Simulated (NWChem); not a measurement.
GaNH$_{4}$Cl$_{2}$; SMILES of its parts N.[Cl][GaH][Cl]

```xyz
8

Ga    -0.1409     0.5256     0.0000
H     -0.5914     2.0166     0.0000
Cl     0.7187    -0.3213    -1.8251
Cl     0.7187    -0.3213     1.8251
N     -1.8674    -0.6690     0.0000
H     -2.7594    -0.1737     0.0000
H     -1.8229    -1.2656     0.8288
H     -1.8229    -1.2656    -0.8288
```
Atoms are numbered in this order, from 1.

Results from NWChem. Medium grid unless said otherwise, to which SCAN and Minnesota functionals are sensitive. Coordinates come from a PBE0/def2-SVP optimisation.

Problem. Order these by “orbital gap (eV)”, lowest first: TPSSh/def2-SVP; r2SCAN0/def2-SVP; BLYP/def2-SVP; B97-2/def2-SVP; M06-2X/def2-SVP.

Solution. BLYP/def2-SVP (5.68), TPSSh/def2-SVP (7.22), B97-2/def2-SVP (7.99), r2SCAN0/def2-SVP (8.92), M06-2X/def2-SVP (10.22)
